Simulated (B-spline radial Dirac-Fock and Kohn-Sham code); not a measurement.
**Cf²⁺: non-radiative channels of the L2 vacancy**

System: the Cf²⁺ ion in the configuration [Rn] 5f10.

Level of theory: a relativistic independent-particle model: LDA orbitals of the hole state, radiative multipoles to third order, Auger rates from the Coulomb interaction with a continuum orbital, Dirac-Fock energies; a B-spline atomic structure program. Kinetic energies are configuration averages from the vacuum level; the two-hole energies are estimated from single-hole states.

```
transition  kinetic energy (eV)  width (meV)  share (%)
   L2-L3M4                547.7         1330       23.6
   L2-L3M5                798.1          290        5.1
   L2-L3N2               3491.5          265        4.7
   L2-L3N4               4132.2          271        4.8
   L2-M1M2              11877.1          158        2.8
   L2-M2M2              12266.5          155        2.8
   L2-M2M3              13514.1          361        6.4
   L2-M2M4              14154.1          156        2.8
   L2-M2M5              14380.5          219        3.9
   L2-M3M4              15380.2          179        3.2
   L2-M4M4              16008.1          123        2.2
   L2-M4M5              16245.4          491        8.7
   L2-M2N2              17054.5         68.8        1.2
   L2-M2N3              17390.4         94.4        1.7
   L2-M4N5              19618.9          116        2.1
   L2-M5N4              19794.6         84.8        1.5
```

Coster-Kronig rates are the weakest part of this model and often come out 1.5 to 2.5 times too large. The listed channels hold 77 % of the non-radiative rate. Summed by principal shells, of 5.64 eV in all: LMM 34.1 %, LLM 28.7 %, LMN 15.4 %, LLN 12.5 %, LMO 3.4 %, LLO 2.7 %.

Values without a named source are computed, but for edge energies of neutral atoms, which are taken from tables.
